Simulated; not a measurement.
All-electron atom: the protactinium ion Pa70+ in [Ar] 3d2 4p1 (not the ground configuration).

All-electron calculation, Dirac Kohn-Sham, PBE, spin-unpolarised, spherical densities, point nucleus; open shells fill j = l - 1/2 first. Program: a radial shooting solver on a logarithmic mesh with Libxc functionals.

Energy parts (eV):
total: -590295.64
kinetic: 749422.38
electron-nucleus: -1396708.17
Hartree: 63994.29
exchange-correlation: -7004.14

Orbitals (lengths in bohr, moments of r in powers of bohr):
| orbital | occ. | eigenvalue (eV) | <r^2> | <1/r> | <r> | small-component weight |
|---|---|---|---|---|---|---|
| 1s1/2 | 2 | -118462.3 | 0.0002694 | 120.7 | 0.01386 | 1.24e-01 |
| 2s1/2 | 2 | -26510.90 | 0.003927 | 30.62 | 0.05709 | 2.96e-02 |
| 2p1/2 | 2 | -25796.09 | 0.002712 | 30.44 | 0.04631 | 2.96e-02 |
| 2p3/2 | 4 | -22124.32 | 0.003840 | 22.65 | 0.05619 | 2.52e-02 |
| 3s1/2 | 2 | -10189.91 | 0.02328 | 11.79 | 0.1423 | 1.12e-02 |
| 3p1/2 | 2 | -9910.192 | 0.02069 | 11.67 | 0.1330 | 1.11e-02 |
| 3p3/2 | 4 | -8956.266 | 0.02554 | 9.564 | 0.1484 | 9.94e-03 |
| 3d3/2 | 2 | -8582.776 | 0.01859 | 9.423 | 0.1266 | 9.70e-03 |
| 3d5/2 | 0 | -8376.990 | 0.01984 | 8.993 | 0.1312 | 9.42e-03 |
| 4p1/2 | 1 | -5152.004 | 0.08014 | 5.910 | 0.2651 | 5.52e-03 |
| 4p3/2 | 0 | -4790.062 | 0.09316 | 5.108 | 0.2863 | 5.09e-03 |

The highest occupied level is 4p1/2 at -5152.0 eV. The configuration is held as typed, so some empty levels lie below it. The density falls to 0.001 e/bohr^3 at r = 0.64 bohr. Summed over all electrons, <r^2> = 0.3366 bohr^2, which gives a Langevin (diamagnetic) susceptibility term of -0.267 x 10^-6 cm^3/mol.

Run on one thread of a shared host, so times are rough (AMD EPYC 7R43 64-Core Processor): 0.08 s of CPU time, 0.08 s wall, 13 iterations on 2476 mesh points.
